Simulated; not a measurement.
Tb I, configuration [Xe] 4f9 6s2.

All-electron calculation, Dirac Kohn-Sham, BLYP, spin-unpolarised, spherical densities, point nucleus; open shells fill j = l - 1/2 first. Program: a radial shooting solver on a logarithmic mesh with Libxc functionals.

Energy parts (hartree):
part                       energy
total                 -11719.7690
kinetic                12820.1899
electron-nucleus      -28853.1928
Hartree                 4571.3196
exchange-correlation    -258.0857

Orbitals (lengths in bohr, moments of r in powers of bohr; <r^-3> diverges for s and p1/2; r(max) is where P^2 peaks):
orbital  occ.  eigenvalue (hartree)      <r^4>   r(max)  <r^-3>      <r^2>
1s1/2       2             -1904.035  1.063e-06  0.01364       -  0.0006314
2s1/2       2             -315.4456  0.0001674  0.07766       -   0.009826
2p1/2       2             -299.7622  0.0001033  0.05858       -   0.007123
2p3/2       4             -272.3140  0.0001370  0.06451   10450   0.008353
3s1/2       2             -69.93788   0.006467   0.2200       -    0.06538
3p1/2       2             -63.12161   0.005861   0.2073       -    0.06080
3p3/2       4             -57.45627   0.007235   0.2198    2230    0.06781
3d3/2       4             -45.71698   0.005197   0.1743   376.1    0.05394
3d5/2       6             -44.48088   0.005546   0.1778   333.0    0.05590
4s1/2       2             -13.83312     0.1598   0.5050       -     0.3312
4p1/2       2             -11.16402     0.1815   0.5088       -     0.3480
4p3/2       4              -9.90169     0.2244   0.5354   497.6     0.3869
4d3/2       4              -5.50865     0.3217   0.5419   71.22     0.4434
4d5/2       6              -5.28076     0.3448   0.5506   62.09     0.4589
5s1/2       2              -1.73173      5.932    1.182       -      1.988
5p1/2       2              -1.01606      10.57    1.293       -      2.579
5p3/2       4              -0.85542      14.10    1.376   61.96      2.966
6s1/2       2              -0.13155      627.5    3.461       -      19.65
4f5/2       6              -0.11392      5.401   0.5527   8.395      1.146
4f7/2       3              -0.08523      6.811   0.5580   8.021      1.228

The highest occupied level is 4f7/2 at -2.319 eV. The density falls to 0.001 e/bohr^3 at r = 5.17 bohr.

The run behind this took 0.16 s (wall time) on one thread (processor not recorded).
